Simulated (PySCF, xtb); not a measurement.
Al2(mu-F)2(F)4 (Al2F6), SMILES [F][Al]([F])[F].[F][Al]([F])[F] (of the two monomers; the molecule is their bridged dimer), neutral, multiplicity 1.

Harmonic wavenumbers (cm⁻¹) from GFN2-xTB (xtb) at its own minimum, in rising order: 44, 72, 136, 136, 160, 187, 192, 199, 257, 309, 377, 481, 490, 509, 737, 768, 940, 956.

Task: What does PySCF with B3LYP-D3(BJ)/def2-SVP give at its own minimum? (Estimate from the structure and the level; the computed values follow.)

Result: 55, 97, 168, 168, 199, 212, 225, 264, 324, 397, 472, 573, 592, 598, 812, 856, 995, 1009. Paired by order, the mean absolute difference is 59 cm⁻¹ and the zero-point energies are 9.9 and 11.5 kcal/mol.
